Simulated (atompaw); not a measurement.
## Scattering properties, PAW (atompaw) potential for Tl (Z = 81)

* Element: thallium
* Generator: atompaw 4.2.0.5
* Type: PAW
* Functional: LDA (PW92)
* Relativity: scalar-relativistic
* Frozen core: [Xe] 4f14
* Valence charge: 13
* Reference configuration: 5d10 6s2 6p1
* Partial waves: 6s (bound): rc 2.65 bohr; 6s channel at -0.35 Ry: rc 2.10 bohr; 6p (bound): rc 2.65 bohr; 6p channel at 1.5 Ry: rc 2.65 bohr; 5d (bound): rc 2.65 bohr; 5d channel at 3.85 Ry: rc 2.10 bohr
* Local potential: ultrasoft scheme with l = 3 at 0 Ry, radius 2.60 bohr
* Core correction: smooth core density matched at 1.65 bohr
* Augmentation charge: sinc compensation charge, radius 2.35 bohr; PAW radius 2.65 bohr; waves and projectors: custom polynom2 7 10 vanderbiltortho

The phase is arctan(r·u′/u) with u = r·R(r), unwrapped; energies in Ry, scanned from -3 to 5 Ry. A pole is an energy at which the radial function vanishes at the test radius. The pseudo phase is shifted by a multiple of π to meet the all-electron one at the reference energy, and phase errors are pseudo minus all-electron; the curves can meet again beyond the range given. Levels narrower than the energy grid can be missing from the lists of poles.

Task: For each channel, where are the poles, and over which energies does the pseudopotential scatter like the atom?

Result:

| channel | radius (bohr) | reference energy (Ry) | poles, all-electron | poles, pseudo | unbroken range about the reference energy with phases within 0.05 rad | phase error 1 Ry above the reference energy (rad) |
| --- | --- | --- | --- | --- | --- | --- |
| s | 2.66 | -0.72 | 0.66 | -1.23, 0.67 | -1.2 to 2.6 | +0.001 |
| p | 2.66 | -0.19 | 2.31 | 2.31 | below 4.5 | -0.000 |
| d | 2.66 | -1.15 | -0.97 | -0.95 | -1.2 to -0.2 | +0.051 |

Note: ghost state, extra bound levels that the all-electron valence spectrum of the same l lacks: s at -16.9 eV. A true bound ghost makes a file unfit for plane-wave use.

Phases in the s channel:

| E (Ry) | all-electron | pseudo |
| --- | --- | --- |
| -3.00 | 1.286 | 4.418 |
| -2.76 | 1.263 | 4.395 |
| -2.52 | 1.234 | 4.365 |
| -2.28 | 1.195 | 4.326 |
| -2.04 | 1.142 | 4.271 |
| -1.80 | 1.062 | 4.189 |
| -1.56 | 0.931 | 4.052 |
| -1.32 | 0.687 | 3.770 |
| -1.08 | 0.190 | 0.203 |
| -0.84 | -0.531 | -0.531 |
| -0.60 | -1.014 | -1.014 |
| -0.36 | -1.252 | -1.252 |
| -0.12 | -1.382 | -1.382 |
| 0.12 | -1.463 | -1.463 |
| 0.36 | -1.520 | -1.518 |
| 0.60 | -1.562 | -1.560 |
| 0.84 | -1.597 | -1.593 |
| 1.08 | -1.627 | -1.621 |
| 1.32 | -1.654 | -1.645 |
| 1.56 | -1.679 | -1.668 |
| 1.80 | -1.705 | -1.689 |
| 2.04 | -1.732 | -1.710 |
| 2.28 | -1.761 | -1.731 |
| 2.52 | -1.794 | -1.753 |
| 2.76 | -1.833 | -1.777 |
| 3.00 | -1.883 | -1.804 |
| 3.24 | -1.948 | -1.834 |
| 3.48 | -2.039 | -1.871 |
| 3.72 | -2.176 | -1.915 |
| 3.96 | -2.400 | -1.973 |
| 4.20 | -2.777 | -2.050 |
| 4.44 | -3.306 | -2.159 |
| 4.68 | -3.774 | -2.323 |
| 4.92 | -4.067 | -2.583 |

Run time: the atompaw run behind this took 9.4 s (wall time) on one thread (processor not recorded).
